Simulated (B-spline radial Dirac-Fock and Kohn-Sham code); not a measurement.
Form factor and incoherent scattering function of Es⁷³⁺

System: the Es⁷³⁺ ion, configuration [Ar] 3d8.

The run's input, task.json:

```json
{"items": [{
  "Z": 99,
  "q": 73,
  "cfg": [[1, 0, 2], [2, 0, 2], [2, 1, 6], [3, 0, 2], [3, 1, 6], [3, 2, 8]],
  "A": 252,
  "rrms": 5.8505,
  "do": ["scatter"],
  "s": [0.0, 0.05, 0.1, 0.15, 0.2, 0.25, 0.3, 0.35, 0.4, 0.45, 0.5, 0.6, 0.7, 0.8, 0.9, 1.0, 1.1, 1.2, 1.4, 1.6, 1.8, 2.0, 2.5, 3.0, 3.5, 4.0, 5.0, 6.0],
  "pz": [0, 0.1, 0.2, 0.3, 0.4, 0.5, 0.6, 0.8, 1.0, 1.2, 1.4, 1.6, 1.8, 2.0, 2.5, 3.0, 4.0, 5.0, 7.0, 10.0, 15.0, 20.0, 30.0, 40.0, 60.0, 100.0],
  "hv_scatter": [1000, 5000, 10000, 17479.3, 20000, 30000, 50000, 500000]
}]}
```

Run with: `python xray_run.py task.json out`

The computed values come from a radial finite-basis atomic code: Dirac-Fock orbitals of the configuration average with a finite nucleus. f₀ is the Fourier transform of the spherical electron density, S the Waller-Hartree incoherent function, and s = sin θ/λ. The electron scattering factor follows from the Mott-Bethe formula f_e = 0.023934 Å⁻¹·(Z − f₀)/s².

```
s (Å⁻¹)      f₀       S  f_e (Å)
      0  26.000   0.000        –
   0.05  25.994   0.005  698.929
    0.1  25.977   0.021  174.774
   0.15  25.948   0.046   77.708
    0.2  25.907   0.082   43.735
   0.25  25.855   0.128   28.011
    0.3  25.791   0.184   19.469
   0.35  25.716   0.249   14.318
    0.4  25.630   0.325   10.975
   0.45  25.533   0.410    8.683
    0.5  25.425   0.504    7.044
    0.6  25.178   0.719    4.908
    0.7  24.890   0.968    3.620
    0.8  24.563   1.250    2.784
    0.9  24.200   1.560    2.210
      1  23.803   1.898    1.800
    1.1  23.374   2.259    1.496
    1.2  22.918   2.641    1.265
    1.4  21.931   3.458    0.941
    1.6  20.868   4.323    0.730
    1.8  19.751   5.218    0.585
      2  18.607   6.121    0.481
    2.5  15.761   8.325    0.319
      3  13.152  10.336    0.228
    3.5  10.947  12.097    0.172
      4   9.202  13.615    0.134
      5   6.931  16.051    0.088
      6   5.733  17.896    0.062
```

f₀ starts at the number of electrons, 26, and has fallen to half at s ≈ 3.03 Å⁻¹. The sum of ⟨r²⟩ over the electrons is 0.3169 bohr². For an ion f_e diverges as s goes to zero, because of the net charge.
